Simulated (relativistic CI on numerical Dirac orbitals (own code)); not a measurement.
## Inner-shell lines of Pa87+

These numbers are calculated, not measured: Dirac-Coulomb-Breit CI, KLI orbitals optimised for each configuration, model QED (radiative potential, 1s self-energy scaled to tabulated hydrogen-like ionisation energies), valence Slater integrals scaled by 0.9 (own radial code, finite nucleus).

Configuration list: 1s2 2s2, 1s 2s2 2p, 1s 2s2 3p, 1s2 2s 2p, 1s 2s 2p2, 1s 2s 2p 3p. Levels of other configurations are missing.

The table holds the strongest lines. The upper levels have an inner-shell vacancy. Auger decay, open to those above the ionisation limit, is not computed, and radiative decays to configurations outside the model are missing too. Absolute energies can be off by a few tenths of a per cent, and at this charge the scaling can make term splittings too narrow, so close lines can change order. LS names give the leading component, which can be well under half, for lower levels too. Brackets number the levels in order of energy.

```tsv
λ (Å)	Upper	Lower	A (s⁻¹)	gA (s⁻¹)
0.132818	1s 2s 2p2 5P_1 [8]	1s2 2s 2p 3P°_1 [3]	2.83e+16	8.48e+16
0.132769	1s 2s 2p2 5P_1 [8]	1s2 2s 2p 3P°_0 [2]	1.44e+16	4.32e+16
0.132736	1s 2s 2p2 3D_3 [12]	1s2 2s 2p 3P°_2 [4]	2.84e+16	1.99e+17
0.132722	1s 2s 2p2 3D_2 [15]	1s2 2s 2p 1P°_1 [5]	1.88e+16	9.40e+16
0.132717	1s 2s 2p2 5P_2 [13]	1s2 2s 2p 3P°_2 [4]	1.92e+16	9.61e+16
0.132698	1s 2s2 2p 3P°_1 [6]	1s2 2s2 1S_0 [1]	2.91e+16	8.73e+16
0.132643	1s 2s 2p2 3D_1 [17]	1s2 2s 2p 1P°_1 [5]	2.13e+16	6.38e+16
0.132602	1s 2s 2p2 3P_1 [14]	1s2 2s 2p 3P°_2 [4]	1.86e+16	5.57e+16
0.132492	1s 2s 2p2 3P_0 [9]	1s2 2s 2p 3P°_1 [3]	4.33e+16	4.33e+16
0.132437	1s 2s 2p2 1D_2 [18]	1s2 2s 2p 1P°_1 [5]	9.31e+15	4.65e+16
0.132283	1s 2s 2p2 1D_2 [18]	1s2 2s 2p 3P°_2 [4]	7.43e+15	3.71e+16
0.127324	1s 2s 2p2 3P_1 [14]	1s2 2s 2p 3P°_1 [3]	2.26e+16	6.78e+16
0.127292	1s 2s 2p2 3D_2 [15]	1s2 2s 2p 3P°_1 [3]	2.58e+16	1.29e+17
0.127278	1s 2s 2p2 3P_1 [14]	1s2 2s 2p 3P°_0 [2]	2.03e+16	6.10e+16
0.127245	1s 2s 2p2 3P_0 [16]	1s2 2s 2p 3P°_1 [3]	4.76e+16	4.76e+16
0.127219	1s 2s 2p2 3D_1 [17]	1s2 2s 2p 3P°_1 [3]	1.76e+16	5.27e+16
0.127218	1s 2s 2p2 5P_3 [20]	1s2 2s 2p 3P°_2 [4]	1.26e+16	8.85e+16
0.127174	1s 2s 2p2 3D_1 [17]	1s2 2s 2p 3P°_0 [2]	2.71e+16	8.14e+16
0.127091	1s 2s2 2p 1P°_1 [11]	1s2 2s2 1S_0 [1]	4.84e+16	1.45e+17
0.127089	1s 2s 2p2 1P_1 [23]	1s2 2s 2p 1P°_1 [5]	6.13e+16	1.84e+17
0.127062	1s 2s 2p2 3P_2 [21]	1s2 2s 2p 3P°_2 [4]	5.67e+16	2.84e+17
0.127029	1s 2s 2p2 1D_2 [18]	1s2 2s 2p 3P°_1 [3]	1.75e+16	8.77e+16
0.127002	1s 2s 2p2 3S_1 [22]	1s2 2s 2p 3P°_2 [4]	3.03e+16	9.09e+16
0.126947	1s 2s 2p2 1P_1 [23]	1s2 2s 2p 3P°_2 [4]	1.14e+16	3.42e+16
0.126946	1s 2s 2p2 3P_2 [24]	1s2 2s 2p 1P°_1 [5]	1.63e+16	8.17e+16
0.126846	1s 2s 2p2 1S_0 [25]	1s2 2s 2p 1P°_1 [5]	3.37e+16	3.37e+16
0.126805	1s 2s 2p2 3P_2 [24]	1s2 2s 2p 3P°_2 [4]	8.37e+15	4.18e+16
0.111167	1s 2s 2p 3p 3D_3 [44]	1s2 2s 2p 3P°_2 [4]	6.10e+15	4.27e+16
0.110141	1s 2s 2p 3p 3S_1 [38]	1s2 2s 2p 3P°_1 [3]	1.07e+16	3.20e+16
0.110071	1s 2s 2p 3p 3D_1 [41]	1s2 2s 2p 3P°_0 [2]	1.25e+16	3.75e+16
0.109987	1s 2s 2p 3p 3P_2 [53]	1s2 2s 2p 3P°_2 [4]	7.25e+15	3.62e+16
0.109974	1s 2s 2p 3p 5P_3 [54]	1s2 2s 2p 3P°_2 [4]	6.13e+15	4.29e+16
0.109961	1s 2s 2p 3p 3P_1 [55]	1s2 2s 2p 3P°_2 [4]	1.22e+16	3.67e+16
0.109907	1s 2s2 3p 1P°_1 [35]	1s2 2s2 1S_0 [1]	1.34e+16	4.03e+16
0.109892	1s 2s 2p 3p 3D_2 [43]	1s2 2s 2p 3P°_1 [3]	6.61e+15	3.31e+16
```

Time and hardware: the run behind this took 0.52 s on one thread (processor not recorded).
